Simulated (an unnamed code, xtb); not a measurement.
**C3HB: 5 structures ranked**

5 gas-phase structures of C3HB, found in a search over its isomers (lower ones may exist). Each was relaxed with GFN2-xTB:

A. a singlet given by its coordinates
B. a singlet given by its coordinates
C. `[C]=C1B=C1`, a triplet
D. `B=C=C=[C]`, a triplet
E. `B#CC#C`, a singlet

A (Å):

```xyz
5

C    -0.2135   -0.4800   -0.5454
C    -0.1153    0.8664    0.2156
C     0.0092   -0.3932    0.8501
B    -0.3650    0.8291   -1.2647
H    -0.5517    1.3952   -2.2473
```

Close contacts (Å): C1–C2 1.55, C1–C3 1.42, C1–B4 1.50, C2–C3 1.42, C2–B4 1.50, B4–H5 1.15.

B (Å):

```xyz
5

C     0.2315   -0.7336    0.3294
C    -0.6264    0.7703   -0.8279
C    -0.1391   -0.5026   -1.0167
B    -0.8994    0.1926    0.5302
H     1.2095   -0.9561    0.7120
```

Close contacts (Å): C1–C3 1.42, C1–B4 1.48, C2–C3 1.38, C2–B4 1.50, C1–H5 1.07.

Problem. Estimate their order in r2SCAN-D4/def2-SVP energy at these geometries, lowest first.

Solution. Calculated order at r2SCAN-D4/def2-SVP: A (0.0), D (3.5), C (26.4), B (33.7), E (42.5) kcal/mol.

Energies above the lowest of each column, in kcal/mol; the last columns are at PBE0-D4/def2-TZVP geometries and were run for some of them only (a dash: not run or not comparable):

| structure | GFN2-xTB | HF/STO-3G | r2SCAN-D4/def2-SVP | PBE0-D4/def2-TZVP | CCSD(T)/def2-TZVPP |
| --- | --- | --- | --- | --- | --- |
| A | 16.8 | 24.5 | 0.0 | 0.0 | 0.0 |
| D | – | 0.0 | 3.5 | 7.9 | 14.7 |
| C | – | 30.4 | 26.4 | – | – |
| B | 38.1 | 90.2 | 33.7 | – | – |
| E | 0.0 | 89.3 | 42.5 | – | – |

CCSD(T)/def2-TZVPP puts A lowest of those it was run on; GFN2-xTB picks E, HF/STO-3G picks D. Some further structures that were screened fall inside this span and aren't listed. Frequencies (PBE0-D4/def2-TZVP) were run for A, D alone. GFN2-xTB has no spin polarisation and isn't compared across spin states. Open shells are spin-unrestricted, some with notable spin contamination.

Programs: unnamed code, xtb 6.7.1.

Wall-clock times with 5 atoms in the input: unnamed code (16 runs), 0.53 s to 1.7 min each. They ran on 2 threads of Intel Xeon at 2.5 GHz (Skylake/Cascade Lake). The times give a sense of scale. The hosts were shared with other jobs. The unnamed code was a development build.
